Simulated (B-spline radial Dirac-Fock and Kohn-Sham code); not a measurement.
Photoemission from Cf at 3440 eV, detector at θ = 54.7°, φ = 0°

System: the free californium atom, [Rn] 5f10 7s2. Method: Dirac-Hartree-Slater photoionisation with a Latter tail; cross sections with all multipoles, angular parameters from the dipole term and its interference with E2. Computed with a radial finite-basis atomic code. Thresholds are tabulated edges, those marked * orbital energies of the model. For linearly polarised light dσ/dΩ = σ/(4π) [1 + β P₂(cos θ) + (δ + γ cos²θ) sin θ cos φ], with θ from the polarisation vector and φ the angle between the beam and the projection of the electron momentum on the plane normal to the polarisation. The dipole factor is 1 + βP₂ and the non-dipole term is the rest of the bracket. Open shells are filled statistically over j.

```
subshell  threshold (eV)  σ (kb)     β      γ       δ  dipole factor  non-dipole term  dσ/dΩ (kb/sr)
      4s          1813.0    9.77  1.55   0.97   0.000          1.001           +0.264          0.984
   4p1/2          1620.0    11.2  1.45   0.67   0.000          1.001           +0.183           1.06
   4p3/2          1292.0    35.7  1.40   0.22   0.000          1.001           +0.058           3.01
   4d3/2           991.0    45.0  1.21  -0.07   0.020          1.001           -0.003           3.57
   4d5/2           930.0    62.7  1.33  -0.05   0.018          1.001           +0.001           5.00
   4f5/2           538.0    34.8  1.08   0.43   0.126          1.001           +0.221           3.38
   4f7/2           520.0    43.0  1.06   0.47   0.127          1.001           +0.230           4.21
      5s           416.0    3.14  1.63   0.64  -0.003          1.001           +0.172          0.293
   5p1/2           341.0    3.46  1.64   0.33  -0.017          1.001           +0.076          0.297
   5p3/2           245.0    9.36  1.56   0.07  -0.006          1.001           +0.015          0.757
   5d3/2           137.0    9.23  1.35  -0.02   0.024          1.001           +0.014          0.746
   5d5/2           122.0    12.6  1.42   0.02   0.020          1.001           +0.023           1.03
   5f5/2          10.08*    2.65  1.12   0.49   0.118          1.001           +0.231          0.259
   5f7/2           8.26*    3.18  1.10   0.53   0.119          1.001           +0.240          0.314
      6s          60.34*   0.660  1.64   0.57  -0.004          1.001           +0.153         0.0607
   6p1/2          38.23*   0.612  1.68   0.27  -0.018          1.001           +0.060         0.0517
   6p3/2          24.49*    1.39  1.58   0.05  -0.006          1.001           +0.009          0.112
      7s           5.49*  0.0515  1.65   0.57  -0.004          1.001           +0.151        0.00472
```
